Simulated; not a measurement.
`CSB(O)Cl` + `[F][Zn][CH2]Cl` → `OB(Cl)CCl` + `C[S][Zn][F]`  (redistribution)

Program: an electronic-structure code. Geometries: PBE0-D4/def2-TZVP. ΔE: electronic, gas phase. CCSD(T)/CBS is the MP2 limit (def2-TZVPP, def2-QZVPP) plus CCSD(T) − MP2 in def2-TZVPP, frozen cores. Functionals use def2-TZVPP. B3LYP here is the variant with VWN-RPA as its local correlation; programs differ in this. Scalar relativity is left out up to krypton. Each species was taken in one conformer, which may not be the lowest.

`CSB(O)Cl`:

Cartesian coordinates in Å:
```
C 1.444 0.533 0.128
S -0.006 1.120 -0.784
B -1.222 -0.116 -0.342
O -0.923 -1.146 0.481
Cl -2.850 0.051 -1.024
H 2.252 1.231 -0.086
H 1.246 0.524 1.198
H 1.728 -0.464 -0.202
H -1.668 -1.734 0.632
```

`[F][Zn][CH2]Cl`:

```xyz
6

F    -1.624   -2.290   -0.989
Zn   -0.601   -0.993   -0.418
C     0.503    0.453    0.216
Cl   -0.543    1.856    0.597
H     1.224    0.781   -0.531
H     1.042    0.194    1.126
```

`OB(Cl)CCl`:

```xyz
8

O    -1.036   -0.719   -1.171
B    -0.188    0.221   -0.742
Cl    0.230    1.542   -1.826
C     0.470    0.220    0.691
Cl   -0.056   -1.185    1.664
H    -1.185   -1.387   -0.486
H     0.206    1.122    1.246
H     1.558    0.186    0.625
```

`C[S][Zn][F]`:

```xyz
7

C     0.951    0.660    0.003
S     0.056   -0.283   -1.277
Zn   -1.567   -1.129   -0.167
F    -2.902   -1.830    0.722
H     1.330    0.013    0.792
H     1.798    1.120   -0.505
H     0.334    1.450    0.430
```

| level | ΔE (kcal/mol) | difference from CCSD(T)/CBS |
| --- | --- | --- |
| PBE-D4 | -7.7 | 2.2 |
| r2SCAN-D4 | -8.6 | 1.3 |
| B3LYP-D4 | -9.0 | 0.9 |
| ωB97X-V | -9.3 | 0.6 |
| B2PLYP | -8.9 | 1.0 |
| HF/def2-TZVPP | -13.4 | -3.5 |
| SCS-MP2/def2-TZVPP | -8.2 | 1.7 |
| CCSD/def2-TZVPP | -9.3 | 0.6 |
| SCS-MP2/def2-QZVPP | -9.1 | 0.8 |
| HF/CBS(def2) | -14.0 | -4.1 |
| CCSD(T)/CBS | -9.9 | 0 |

Largest T1 diagnostic among the species: 0.015.

From PBE to PBE0 (25 % exact exchange), in def2-TZVPP and without D4, ΔE moves by −1.3 kcal/mol. In def2-TZVPP, CCSD(T) changes the Hartree–Fock value by +4.8 kcal/mol (the triples alone add +0.7 kcal/mol) and MP2 by +5.7 kcal/mol.

Wall-clock times of runs on species here (6 to 9 atoms): PBE-D4/def2-TZVPP single point (4 runs), 1.8 to 3.9 s each; B3LYP-D4/def2-TZVPP single point (4 runs), 3.1 to 8 s each; r2SCAN-D4/def2-TZVPP single point (4 runs), 3.3 to 8.5 s each; MP2/def2-QZVPP single point (2 runs), 17 to 30 s each; PBE0-D4/def2-TZVP relaxation (4 runs), 14 to 53 s each; CCSD(T)/def2-TZVPP single point (2 runs), 1.7 to 2.9 min each. They ran on 2 to 4 threads of Arm Neoverse V1 or Arm Neoverse V2. The hosts were shared with other jobs. The program was a development build.
